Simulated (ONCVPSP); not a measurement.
## Cutoff test, Eu (Z = 63), ONCV

| Item | Value |
| --- | --- |
| Element | europium |
| Generator | ONCVPSP 4.0.1 |
| Type | optimised norm-conserving Vanderbilt (ONCV) |
| Functional | PBE |
| Relativity | scalar-relativistic |
| Frozen core | [Kr] 4d10 4f6 |
| Valence charge | 11 |
| Reference configuration | 5s2 5p6 5d1 6s1 (charge +1) |
| Partial waves | 5s+6s: rc 2.50 bohr, ncon 5, nbas 8, qcut 5.9 1/bohr, 2 projectors; 5p: rc 2.40 bohr, ncon 4, nbas 9, qcut 7.3 1/bohr, 2 projectors, debl 0.6 Ha; 5d: rc 2.55 bohr, ncon 4, nbas 9, qcut 3.4 1/bohr, 1 projector |
| Local potential | polynomial inside 2.00 bohr (lpopt 5, dvloc0 4 Ha) |
| Core correction | Teter function, fcfact 3.25, rcfact 1.25 |

In the p channel the program set the typed energies aside and used -1.209, 0.250 Ha.

**Question.** For each optimised wave give the share of its norm inside rc, the residual kinetic energy above qcut (Ha) and the cutoffs (Ha) for errors of 10, 1, 0.1 and 0.01 mHa per electron.

**Answer.**

| wave | norm inside rc | residual KE | 10 mHa | 1 mHa | 0.1 mHa | 0.01 mHa |
| --- | --- | --- | --- | --- | --- | --- |
| 5s | 0.982 | 8.6e-07 | 8.4 | 11.5 | 13.7 | 15.7 |
| 6s | 0.140 | 1.2e-06 | 6.5 | 10.7 | 13.4 | 15.7 |
| 5p | 0.918 | 2.3e-09 | 5.1 | 11.5 | 15.6 | 18.5 |
| p projector 2 | 0.071 | 2.6e-09 | 4.3 | 9.9 | 15.4 | 18.8 |
| 5d | 0.568 | 4.6e-03 | 5.1 | 11.7 | 43.5 | 50.1 |

The occupied waves need 12 Ha and 44 Ha for 1 and 0.1 mHa.

The ONCVPSP run behind this needed 4.8 s on one thread (processor not recorded).
